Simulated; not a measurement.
All-electron atom: Bh in [Rn] 5f14 6d5 7s2. All-electron calculation, scalar-relativistic Kohn-Sham, SCAN, spin-polarised, spherical densities, finite nucleus; open shells are filled with parallel spins first (spin-orbit coupling, left out, can overturn this in heavy ions); meta-GGA in the generalised Kohn-Sham scheme; Fermi nuclear charge, rms radius 5.97 fm (estimated from 0.836 A^(1/3) + 0.57 fm). Program: a radial shooting solver on a logarithmic mesh with Libxc functionals.

Normalised radial functions P(r) = r R(r), r in bohr:

```
   r/bohr * 5f up, o 6d up (the largest magnitude, 1.21, reaches the edge; | marks zero, & curves that meet)
 0.002685                             &
 0.003125                             &
 0.003668                             &
 0.004304                             &
 0.005051                             &
  0.00588                             &
   0.0069                             &
 0.008097                             &
 0.009502                             &
  0.01115                             &
  0.01298                             &
  0.01523                             &
  0.01788                             *o
  0.02098                             *o
  0.02442                             *o
  0.02866                             *o
  0.03363                             |*o
  0.03947                             |*o
  0.04632                             |* o
  0.05392                             | *o
  0.06328                             |  *o
  0.07426                             |   o*
  0.08714                             |  o   *
   0.1014                             | o      *
    0.119                             |o         *
   0.1397                            o|            *
   0.1639                          o  |              *
   0.1924                        o    |              *
    0.224                        o    |            *
   0.2628                         o   |        *
   0.3084                            o|  *
    0.362                        *    | o
   0.4214                *            |     o
   0.4945         *                   |      o
   0.5803    *                        |      o
    0.681  *                          |   o
   0.7991   *                        o|
   0.9303      *                o     |
    1.092           *      o          |
    1.281               o*            |
    1.503             o      *        |
     1.75            o          *     |
    2.054             o            *  |
     2.41                o          * |
    2.829                  o         *|
    3.319                     o       *
    3.864                       o     *
    4.535                         o   *
    5.322                           o *
    6.245                            o*
     7.27                            o*
    8.532                             &
    10.01                             &
```

5f up: eigenvalue -36.405 eV, 1 radial node at r = 0.326 bohr, <r> = 0.833 bohr, 90 % of the charge inside 1.28 bohr. 6d up: eigenvalue -5.490 eV, 3 radial nodes at r = 0.126, 0.325, 0.784 bohr, <r> = 2.17 bohr, 90 % of the charge inside 3.38 bohr.

Run time: the calculation behind this took 0.8 s of wall time on one thread (processor not recorded).
